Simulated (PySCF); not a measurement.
SMILES Cc1[c]cc(C)cc1 (C₈H₉), doublet (GFN2-xTB optimised geometry):

```
17

C     -1.453     2.591     0.008
C     -0.687     1.304    -0.001
C     -1.328     0.065     0.000
C     -0.602    -1.115     0.000
C      0.784    -1.115     0.000
C      1.582    -2.383    -0.015
C      1.438     0.125    -0.001
C      0.683     1.253    -0.001
H     -2.518     2.409    -0.112
H     -1.113     3.239    -0.798
H     -1.293     3.117     0.948
H     -2.409     0.033     0.001
H     -1.131    -2.057     0.000
H      2.385    -2.341     0.719
H      2.033    -2.532    -0.997
H      0.949    -3.239     0.205
H      2.518     0.161    -0.001
```

Level of theory: unrestricted PBE0/def2-SVP (PySCF 2.14.0).

### Question
What are the frontier orbital energies (α orbitals alone; a β orbital can be the lowest empty one) and the dipole moment?

### Answer
HOMO-2 -7.34 eV, HOMO-1 -6.86 eV, HOMO -6.77 eV, LUMO -0.04 eV, LUMO+1 0.11 eV; dipole moment 0.69 D.

On the same geometry unrestricted PBE/def2-SVP run with PySCF 2.14.0 gives HOMO-2 -6.25 eV, HOMO-1 -5.76 eV, HOMO -5.26 eV, LUMO -0.94 eV, LUMO+1 -0.77 eV; dipole moment 0.71 D.

Meta-Löwdin charges at PBE0/def2-SVP: C1 -0.30, C2 0.00, C3 -0.11, C4 -0.13, C5 0.03, C6 -0.31, C7 -0.14, C8 -0.03, H9 0.10, H10 0.11, H11 0.11, H12 0.10, H13 0.10, H14 0.11, H15 0.11, H16 0.11, H17 0.11.
